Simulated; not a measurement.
`OB(O)OC[SiH3]` + `CO[Si](O)(O)O` → `CO[Si](O)(O)O[SiH3]` + `COB(O)O`  (ligand exchange at the Si–C bond)

Computed with an electronic-structure code on PBE0-D4/def2-TZVP structures; ΔE is electronic, products minus reactants. CBS: MP2 limit from def2 TZ/QZ plus the TZ coupled-cluster correction, frozen cores. DFT in def2-TZVPP. B3LYP here is the variant with VWN-RPA as its local correlation; programs differ in this. One conformer a species, not always the lowest.

```csv
level,ΔE (kcal/mol),difference from CCSD(T)/CBS
PBE-D4,-30.3,4.1
ωB97X-V,-34.2,0.2
ωB97M-V,-33.8,0.6
PBE,-29.9,4.5
PBE0,-31.9,2.5
B3LYP,-34.7,-0.3
HF/def2-TZVPP,-40.7,-6.3
MP2/def2-QZVPP,-35.1,-0.7
SCS-MP2/def2-QZVPP,-36.2,-1.8
MP2/CBS(def2),-34.9,-0.5
CCSD(T)/CBS,-34.4,0
```

Largest T1 diagnostic among the species: 0.012.

In def2-TZVPP, CCSD(T) changes the Hartree–Fock value by +6.2 kcal/mol (the triples alone add +0.9 kcal/mol) and MP2 changes it by +5.7 kcal/mol. From PBE to PBE0 (25 % exact exchange), in def2-TZVPP and without D4, ΔE moves by −2.0 kcal/mol.

CCSD(T)/CBS has its own doubt, a few kJ/mol and more with outer-core shells, so smaller differences from it don't rank the levels.

Wall-clock times of runs on species here (10 to 15 atoms): PBE-D4/def2-TZVPP single point (4 runs), 1.4 to 2.8 s each on 2 to 4 threads, plus one NVIDIA H100 GPU for 2 of the runs; PBE0-D4/def2-TZVP vibrational analysis (2 runs), 72 s to 3.2 min each on 4 threads. They ran on AMD EPYC 7R13 or Arm Neoverse V2. The hosts and some GPUs were shared, and the program was a development build.
